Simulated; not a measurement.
Nb2.5+, 38.5 electrons, occupied as [Kr] 4d(up 1.5, down 1) (fractional occupations, a model configuration). All-electron calculation, scalar-relativistic Kohn-Sham, PBE, spin-polarised, spherical densities, point nucleus. Program: a radial shooting solver on a logarithmic mesh with Libxc functionals.

Unscreened Slater integrals over Kohn-Sham orbitals (eV). They are taken over the spin-up orbitals.

\begin{tabular}{lr}
integral & value \\ \hline
F0(4d,4d) & 13.878 \\
F2(4d,4d) & 6.9874 \\
F4(4d,4d) & 4.5615 \\
F0(4d,4p) & 15.875 \\
F2(4d,4p) & 7.6846 \\
G1(4d,4p) & 9.4721 \\
G3(4d,4p) & 5.7676 \\
F0(4d,4s) & 16.408 \\
G2(4d,4s) & 6.6818 \\
F0(4p,4p) & 19.101 \\
F2(4p,4p) & 10.064 \\
F0(4p,4s) & 20.077 \\
G1(4p,4s) & 13.606 \\
F0(4s,4s) & 21.243 \\
\end{tabular}

Derived for the open shells (J is the average intra-shell exchange parameter used in DFT+U). 4d: Racah B = F2/49 - 5 F4/441 = 0.09088 eV, C = 35 F4/441 = 0.3620 eV, C/B = 3.98, F4/F2 = 0.653, J = (F2 + F4)/14 = 0.8249 eV.

Run time: the calculation behind this took 0.29 s of wall time on one thread (processor not recorded).
